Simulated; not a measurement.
All-electron atom: the erbium ion Er+ in [Kr] 4d10 4f13 5s2 5p5 6s1 (not the ground configuration). All-electron calculation, Dirac Kohn-Sham, PBE, spin-unpolarised, spherical densities, point nucleus; open shells are shared between the two j in proportion to 2j + 1. Program: a radial shooting solver on a logarithmic mesh with Libxc functionals.

Normalised radial functions P(r) = r R(r) (large component), r in bohr:

| r | 6s1/2 | 4f7/2 | 5d5/2 |
|---|---|---|---|
| 0.002518 | 0.0307 | 0.0000 | 0.0000 |
| 0.002955 | 0.0340 | 0.0000 | 0.0000 |
| 0.00344 | 0.0373 | 0.0000 | 0.0001 |
| 0.004005 | 0.0407 | 0.0000 | 0.0001 |
| 0.004662 | 0.0439 | 0.0000 | 0.0001 |
| 0.005428 | 0.0469 | 0.0000 | 0.0002 |
| 0.006319 | 0.0495 | 0.0000 | 0.0003 |
| 0.007415 | 0.0515 | 0.0000 | 0.0005 |
| 0.008632 | 0.0523 | 0.0000 | 0.0007 |
| 0.01005 | 0.0517 | 0.0000 | 0.0010 |
| 0.0117 | 0.0494 | 0.0001 | 0.0016 |
| 0.01362 | 0.0448 | 0.0001 | 0.0024 |
| 0.01586 | 0.0376 | 0.0002 | 0.0036 |
| 0.01861 | 0.0268 | 0.0004 | 0.0054 |
| 0.02166 | 0.0133 | 0.0007 | 0.0079 |
| 0.02522 | -0.0030 | 0.0012 | 0.0115 |
| 0.02936 | -0.0216 | 0.0020 | 0.0164 |
| 0.03417 | -0.0411 | 0.0035 | 0.0232 |
| 0.0401 | -0.0605 | 0.0060 | 0.0328 |
| 0.04669 | -0.0750 | 0.0099 | 0.0447 |
| 0.05435 | -0.0823 | 0.0162 | 0.0595 |
| 0.06327 | -0.0792 | 0.0261 | 0.0772 |
| 0.07366 | -0.0633 | 0.0413 | 0.0970 |
| 0.08575 | -0.0338 | 0.0640 | 0.1174 |
| 0.1006 | 0.0091 | 0.0991 | 0.1367 |
| 0.1172 | 0.0547 | 0.1466 | 0.1489 |
| 0.1364 | 0.0948 | 0.2109 | 0.1503 |
| 0.1588 | 0.1175 | 0.2947 | 0.1361 |
| 0.1848 | 0.1121 | 0.3986 | 0.1026 |
| 0.2152 | 0.0733 | 0.5205 | 0.0490 |
| 0.2525 | 0.0019 | 0.6616 | -0.0252 |
| 0.294 | -0.0783 | 0.7971 | -0.1030 |
| 0.3422 | -0.1453 | 0.9206 | -0.1737 |
| 0.3984 | -0.1738 | 1.0174 | -0.2217 |
| 0.4638 | -0.1470 | 1.0741 | -0.2327 |
| 0.5443 | -0.0600 | 1.0830 | -0.1961 |
| 0.6336 | 0.0580 | 1.0446 | -0.1167 |
| 0.7377 | 0.1770 | 0.9689 | -0.0034 |
| 0.8588 | 0.2622 | 0.8675 | 0.1294 |
| 0.9997 | 0.2865 | 0.7529 | 0.2656 |
| 1.164 | 0.2378 | 0.6354 | 0.3906 |
| 1.366 | 0.1133 | 0.5166 | 0.4971 |
| 1.59 | -0.0532 | 0.4138 | 0.5667 |
| 1.851 | -0.2363 | 0.3236 | 0.6026 |
| 2.155 | -0.4038 | 0.2474 | 0.6060 |
| 2.509 | -0.5291 | 0.1851 | 0.5810 |
| 2.92 | -0.5948 | 0.1354 | 0.5327 |
| 3.427 | -0.5933 | 0.0948 | 0.4626 |
| 3.99 | -0.5306 | 0.0651 | 0.3827 |
| 4.645 | -0.4260 | 0.0426 | 0.2967 |
| 5.407 | -0.3059 | 0.0263 | 0.2134 |
| 6.295 | -0.1946 | 0.0151 | 0.1407 |
| 7.328 | -0.1076 | 0.0079 | 0.0833 |
| 8.6 | -0.0485 | 0.0035 | 0.0417 |
| 10.01 | -0.0189 | 0.0014 | 0.0186 |
| 11.65 | -0.0060 | 0.0005 | 0.0070 |

6s1/2: eigenvalue -9.151 eV, 5 radial nodes at r = 0.0246, 0.0975, 0.253, 0.590, 1.52 bohr, <r> = 3.62 bohr, 90 % of the charge inside 5.28 bohr. 4f7/2: eigenvalue -7.226 eV, 0 radial nodes, <r> = 0.886 bohr, 90 % of the charge inside 1.59 bohr. 5d5/2 (empty): eigenvalue -6.687 eV, 2 radial nodes at r = 0.240, 0.741 bohr, <r> = 2.84 bohr, 90 % of the charge inside 4.60 bohr.

Timing: the run behind this needed 0.28 s of wall time on one thread (processor not recorded).
